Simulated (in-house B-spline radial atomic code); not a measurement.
## Ionising neutral radium with different functionals

Computed with a B-spline radial code for spherical atoms: four-component Dirac-Coulomb Hamiltonian, Fermi nucleus of rms radius 5.7211 fm, spin-restricted, spherical fractional occupations for the functionals. The ionisation energy is the difference of two self-consistent energies, [Rn] 7s2 → [Rn] 7s1, without Breit or QED terms; ε is the level of the shell that loses the electron (mean over j).

Hybrids are left out here: with spherical fractional occupations of an open shell their exact exchange keeps a self-interaction that integer-occupation calculations don't have.

```json
{"method": "LDA VWN5", "rung": "LDA", "ΔSCF (eV)": "5.63", "-ε(7s) (eV)": "3.41"}
{"method": "relativistic LDA", "rung": "LDA", "ΔSCF (eV)": "5.62", "-ε(7s) (eV)": "3.41"}
{"method": "LDA PW92", "rung": "LDA", "ΔSCF (eV)": "5.63", "-ε(7s) (eV)": "3.42"}
{"method": "LDA exchange-only", "rung": "LDA", "ΔSCF (eV)": "4.81", "-ε(7s) (eV)": "2.64"}
{"method": "PBE", "rung": "GGA", "ΔSCF (eV)": "5.44", "-ε(7s) (eV)": "3.28"}
{"method": "PBEsol", "rung": "GGA", "ΔSCF (eV)": "5.47", "-ε(7s) (eV)": "3.30"}
{"method": "BLYP", "rung": "GGA", "ΔSCF (eV)": "5.36", "-ε(7s) (eV)": "3.13"}
{"method": "RPBE", "rung": "GGA", "ΔSCF (eV)": "5.35", "-ε(7s) (eV)": "3.22"}
{"method": "PW91", "rung": "GGA", "ΔSCF (eV)": "5.47", "-ε(7s) (eV)": "3.31"}
{"method": "BP86", "rung": "GGA", "ΔSCF (eV)": "5.61", "-ε(7s) (eV)": "3.41"}
{"method": "AM05", "rung": "GGA", "ΔSCF (eV)": "5.40", "-ε(7s) (eV)": "3.23"}
{"method": "OLYP", "rung": "GGA", "ΔSCF (eV)": "5.08", "-ε(7s) (eV)": "2.96"}
```

Problem. How do they compare with the NIST value?

Solution. NIST lists 5.278 eV (measured, ground level to ground level). Errors run from -0.47 to +0.35 eV; RPBE is closest (+0.07 eV), but part of that can be cancellation, since the calculations leave out Breit-QED terms, spin polarisation.

Run times: 12 timed runs behind this needed 3.9 to 4.4 s of wall time each (median 4.2 s), on one thread (processor not recorded).
